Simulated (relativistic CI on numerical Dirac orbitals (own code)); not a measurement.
## Cn XCIV: q coefficients and field-shift factors

Method of calculation: Dirac-Coulomb-Breit CI, KLI orbitals optimised for each configuration, derivatives by finite differences, unscaled Slater integrals, QED left out (own radial code, finite nucleus).

Configurations in the expansion (outside the closed core [Ne]): 3s2 3p6 3d, 3s2 3p5 3d2, 3s 3p6 3d2, 3s2 3p6 4s, 3s2 3p6 4p, 3p6 3d3, 3p5 3d4. Double excitations out of closed p, d and f shells are left out; levels of such configurations are missing from the list, as are those of other unlisted configurations, and high levels can miss mixing partners.

With x = (α/α₀)² − 1 an excitation energy changes as ω = ω₀ + qx; K = 2q/ω₀ is the relative enhancement. Terms are leading LS components, so labels can repeat. The field-shift factor is F = δν/δ⟨r²⟩ for the transition from the lowest level.

Lowest level 3s2 3p6 3d 2D_3/2.

```
               Level  ω₀ (cm⁻¹)   q (cm⁻¹)      K  F (GHz/fm²)
 3s2 3p5 3d2 4D°_3/2    3612414     493400  0.273          894
 3s2 3p5 3d2 4D°_1/2    3690429     517100   0.28          905
 3s2 3p5 3d2 4F°_5/2    3704087     477600  0.258          898
 3s2 3p5 3d2 2G°_7/2    3707076     451300  0.243          893
 3s2 3p5 3d2 2P°_3/2    4081988     536200  0.263          924
   3s2 3p6 3d 2D_5/2    4217304   4.44e+06   2.11         1180
 3s2 3p5 3d2 4D°_5/2    7736088  4.911e+06   1.27         2070
 3s2 3p5 3d2 4G°_9/2    7766908  4.867e+06   1.25         2060
 3s2 3p5 3d2 4F°_7/2    7833071  4.892e+06   1.25         2070
3s2 3p5 3d2 2H°_11/2    7899547  4.833e+06   1.22         2070
 3s2 3p5 3d2 4D°_3/2    7904159  4.917e+06   1.24         2070
 3s2 3p5 3d2 4P°_5/2    7916546    4.9e+06   1.24         2070
 3s2 3p5 3d2 2G°_7/2    7938648  4.876e+06   1.23         2070
 3s2 3p5 3d2 2S°_1/2    8054695  4.924e+06   1.22         2080
 3s2 3p5 3d2 2G°_7/2    8101391  4.895e+06   1.21         2090
 3s2 3p5 3d2 4D°_5/2    8133081  4.924e+06   1.21         2090
 3s2 3p5 3d2 2G°_9/2    8154367  4.876e+06    1.2         2080
 3s2 3p5 3d2 4S°_3/2    8196469  4.946e+06   1.21         2100
 3s2 3p5 3d2 2D°_3/2    8444323   4.96e+06   1.17         2050
 3s2 3p5 3d2 2F°_5/2    8505383  4.925e+06   1.16         2100
 3s2 3p5 3d2 2P°_1/2    8579105  4.941e+06   1.15         2080
3s2 3p5 3d2 4G°_11/2   11960993  9.283e+06   1.55         3240
 3s2 3p5 3d2 2D°_5/2   12097963  9.329e+06   1.54         3250
```

At this charge energies of transitions that change n are usually good to better than 1 %, and those within a shell (Δn = 0) to a few per cent.
